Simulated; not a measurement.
Reaction (formal exchange of groups at a C–Ga bond): `[NH2][GaH][CH2]Cl` + `[SiH3]P` → `P[SiH2]CCl` + `[NH2][GaH2]`

Computed with an electronic-structure code on PBE0-D4/def2-TZVP structures; ΔE is electronic, products minus reactants. CCSD(T)/CBS adds triple-zeta CCSD(T) − MP2 to the extrapolated MP2 energy (def2 sets, frozen cores). This one scheme is used for every species. Functionals use def2-TZVPP. B3LYP here is the variant with VWN-RPA as its local correlation; programs differ in this. HSE06 is defined as in plane-wave codes. For Ga outer-core shells are correlated without core-valence functions, which leaves a few kJ/mol of doubt a bond. Scalar relativity is left out up to krypton. Each species was taken in one conformer, which may not be the lowest.

`[NH2][GaH][CH2]Cl`:

```xyz
9

N    -0.045   -0.827   -1.619
Ga    0.334    0.528   -0.476
C    -0.393    0.369    1.357
Cl    1.024   -0.103    2.363
H     0.346   -0.906   -2.542
H    -0.573   -1.646   -1.368
H     1.231    1.703   -0.965
H    -1.141   -0.414    1.475
H    -0.782    1.296    1.775
```

`[SiH3]P`:

```xyz
7

Si    0.289    0.187    0.743
P    -0.738   -0.916   -0.935
H     1.357   -0.694    1.285
H    -0.715    0.439    1.809
H     0.893    1.482    0.333
H     0.343   -0.736   -1.840
H    -1.429    0.237   -1.395
```

`P[SiH2]CCl`:

Z-matrix (Å, degrees):
```
Si
C 1 1.889
P 1 2.247 2 114.4
H 1 1.490 2 107.6 3 -120.3
H 1 1.485 2 108.5 3 121.6
Cl 2 1.784 1 110.5 3 -61.5
H 2 1.091 1 111.0 3 179.4
H 2 1.090 1 111.8 3 58.3
H 3 1.420 1 93.1 2 44.3
H 3 1.422 1 93.3 2 -49.6
```

`[NH2][GaH2]`:

Z-matrix (Å, degrees):
```
N
Ga 1 1.813
H 1 1.006 2 124.1
H 1 1.006 2 124.0 3 -180.0
H 2 1.561 1 116.7 3 -180.0
H 2 1.561 1 116.7 3 0.0
```

```
             level  ΔE (kcal/mol)  difference from CCSD(T)/CBS
            PBE-D4           -2.5                         -1.1
         revPBE-D4           -2.8                         -1.4
         r2SCAN-D4           -2.4                         -1.0
        r2SCANh-D4           -2.5                         -1.1
          HSE06-D4           -2.6                         -1.2
               PBE           -1.9                         -0.5
              PBE0           -2.1                         -0.7
             B3LYP           -1.3                          0.1
         CAM-B3LYP           -2.0                         -0.6
           LC-ωPBE           -2.4                         -1.0
     CCSD/def2-SVP           -1.2                          0.2
     HF/def2-TZVPP           -1.3                          0.1
    MP2/def2-TZVPP           -1.7                         -0.3
CCSD(T)/def2-TZVPP           -1.4                          0.0
     HF/def2-QZVPP           -1.4                          0.0
     MP2/CBS(def2)           -1.7                         -0.3
       CCSD(T)/CBS           -1.4                            0
```

Q: What do rigid-rotor, harmonic-oscillator terms from PBE0-D4/def2-TZVP frequencies (298.15 K, 1 bar) make of the CCSD(T)/CBS value? (An estimate is asked.)

A: Computed: ΔZPE = -0.1 kcal/mol, ΔH = -1.7 kcal/mol, ΔS = -20 J/(mol·K), ΔG = -0.3 kcal/mol. Modes under 50 cm⁻¹ make the entropy rough.

Largest T1 diagnostic among the species: 0.014.

Leaving LDA and LC-ωPBE aside and taking each functional with its dispersion term where it has one, the values, not all of them listed here, spread over 2.9 kcal/mol, from B97M-V to B2PLYP. LDA lies −1.6 kcal/mol from PBE without D4. The D4 term adds −0.9 kcal/mol with B3LYP and −0.5 kcal/mol with PBE0; it sums over pairs of atoms, weighted by their polarisabilities, and B3LYP, whose exchange is more repulsive, gets the larger term.

CCSD(T)/CBS has its own doubt, a few kJ/mol and more with outer-core shells, so smaller differences from it don't rank the levels.

Wall-clock times of runs on species here (6 to 10 atoms): CCSD(T)/def2-SVP single point (4 runs), 0.5 to 4 s each; revPBE-D4/def2-TZVPP single point (4 runs), 0.35 to 3.2 s each; r2SCAN-D4/def2-TZVPP single point (4 runs), 0.7 to 8 s each; B97M-V/def2-TZVPP single point (4 runs), 1 to 17 s each; CCSD(T)/def2-TZVPP single point (4 runs), 2.7 s to 7 min each; PBE0-D4/def2-TZVP vibrational analysis (4 runs), 11 s to 3.4 min each. They ran on 2 to 4 threads of AMD EPYC 9R45 or Arm Neoverse V1 (where recorded). Some hosts were shared with other jobs. The program was a development build.
